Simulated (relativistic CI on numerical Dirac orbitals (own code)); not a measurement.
**Sensitivity of the levels of Np LIII to α**

Computed by Dirac-Coulomb-Breit CI, KLI orbitals optimised for each configuration, derivatives by finite differences, unscaled Slater integrals, QED left out (own radial code, finite nucleus).

CI space (outside the closed core [Ar] 3d10): 4s2 4p6 4d5, 4s2 4p6 4d4 4f, 4s2 4p4 4d7, 4s 4p6 4d6, 4p6 4d7, 4s2 4p6 4d4 5s, 4s2 4p6 4d3 5s2, 4p6 4d5 5s2. Levels of other configurations are missing.

With x = (α/α₀)² − 1 an excitation energy changes as ω = ω₀ + qx; K = 2q/ω₀ is the relative enhancement. Terms are leading LS components, so labels can repeat.

Lowest level 4s2 4p6 4d5 2D_5/2.

| Level | ω₀ (cm⁻¹) | q (cm⁻¹) | K |
| --- | --- | --- | --- |
| 4s2 4p6 4d5 6S_5/2 | 428378 | 503600 | 2.35 |
| 4s2 4p6 4d5 4G_7/2 | 482062 | 498600 | 2.07 |
| 4s2 4p6 4d5 4D_3/2 | 486770 | 502100 | 2.06 |
| 4s2 4p6 4d5 2H_11/2 | 495133 | 494900 | 2 |
| 4s2 4p6 4d5 2G_9/2 | 516824 | 500300 | 1.94 |
| 4s2 4p6 4d5 2D_5/2 | 531433 | 504900 | 1.9 |
| 4s2 4p6 4d5 4P_1/2 | 548847 | 517000 | 1.88 |
| 4s2 4p6 4d5 2F_7/2 | 550569 | 501700 | 1.82 |
| 4s2 4p6 4d5 2D_3/2 | 628425 | 517800 | 1.65 |
| 4s2 4p6 4d5 6S_5/2 | 901232 | 1.001e+06 | 2.22 |
| 4s2 4p6 4d5 4D_7/2 | 945237 | 1.003e+06 | 2.12 |
| 4s2 4p6 4d5 4G_11/2 | 954106 | 998800 | 2.09 |
| 4s2 4p6 4d5 4G_9/2 | 959480 | 1.001e+06 | 2.09 |

At this charge energies of transitions that change n are usually good to better than 1 %, and those within a shell (Δn = 0) to a few per cent.
